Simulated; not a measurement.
A geometry relaxed with PBE0-D3(BJ)/def2-SVP, charge 0, multiplicity 1:

```xyz
23

C     -1.7657     1.4958     0.1739
H      2.5054    -1.6054     1.8939
H     -2.5353    -1.1203     1.2698
C     -1.7458    -0.4144    -1.4716
H     -1.4915     2.2091    -0.6189
H      0.8636     1.4732    -1.6998
H     -0.3364    -2.0565     2.3832
H     -1.4713     0.2673    -2.2916
C     -1.2009     0.1026    -0.1336
C      1.2133     0.7990    -0.9128
C      2.5852     0.6260    -0.6955
C      0.3153     0.1037    -0.1166
H     -1.3744     1.8763     1.1288
C      0.7775    -0.7619     0.8938
H      3.3044     1.1672    -1.3151
H      4.1187    -0.3542     0.4610
H     -1.3401    -1.4104    -1.7025
C      2.1440    -0.9343     1.1105
C     -0.3893    -1.3452     1.5568
C      3.0438    -0.2320     0.3061
H     -2.8447    -0.4846    -1.4437
C     -1.5109    -0.8666     0.9877
H     -2.8650     1.4654     0.2361
```

**Question.** Write the SMILES of this molecule.

**Answer.** `CC1(C)C=Cc2ccccc21`
